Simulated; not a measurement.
Values are calculated unless marked as measured or tabulated.
All-electron atom: the lawrencium ion Lr74+ in [Ar] 3d10 4s1 (the NIST ground configuration). Level of theory: scalar-relativistic Kohn-Sham, BLYP, spin-polarised, spherical densities, finite nucleus; open shells are filled with parallel spins first (spin-orbit coupling, left out, can overturn this in heavy ions); Fermi nuclear charge, rms radius 5.95 fm (estimated from 0.836 A^(1/3) + 0.57 fm) (a radial shooting solver on a logarithmic mesh with Libxc functionals).

Radial electron density D(r) = 4 pi r^2 rho(r):

```
   r/bohr * D(r) (the largest magnitude, 202, reaches the edge; | marks zero)
0.0005514 |    *
0.0006167 |     *
0.0006953 |      *
0.0007777 |       *
0.0008769 |         *
0.0009808 |          *
 0.001106 |           *
 0.001237 |             *
 0.001395 |               *
 0.001572 |                 *
 0.001759 |                   *
 0.001983 |                     *
 0.002218 |                        *
 0.002501 |                          *
 0.002797 |                             *
 0.003154 |                               *
 0.003528 |                                  *
 0.003977 |                                    *
 0.004485 |                                      *
 0.005016 |                                       *
 0.005656 |                                        *
 0.006326 |                                         *
 0.007132 |                                         *
 0.007978 |                                        *
 0.008995 |                                       *
  0.01006 |                                      *
  0.01134 |                                    *
  0.01279 |                                   *
  0.01431 |                                  *
  0.01613 |                                   *
  0.01804 |                                    *
  0.02034 |                                       *
  0.02275 |                                           *
  0.02565 |                                               *
  0.02869 |                                                  *
  0.03235 |                                                     *
  0.03648 |                                                      *
   0.0408 |                                                     *
    0.046 |                                                 *
  0.05145 |                                             *
  0.05801 |                                         *
  0.06489 |                                       *
  0.07316 |                                        *
  0.08183 |                                          *
  0.09226 |                                             *
    0.104 |                                               *
   0.1164 |                                             *
   0.1312 |                                       *
   0.1467 |                               *
   0.1654 |                     *
   0.1851 |              *
   0.2086 |        *
   0.2334 |    *
   0.2631 |  *
   0.2967 |*
   0.3318 |*
   0.3741 *
   0.4185 *
   0.4718 *
   0.5278 *
    0.595 *
   0.6656 *
```

D(r) has 3 maxima, at r = 0.00664, 0.0356, 0.103 bohr, and minima at 0.0147, 0.0675 bohr, inside which lie 1.83, 10.89 electrons.

The calculation behind this took 0.14 s (wall time) on one thread (processor not recorded).
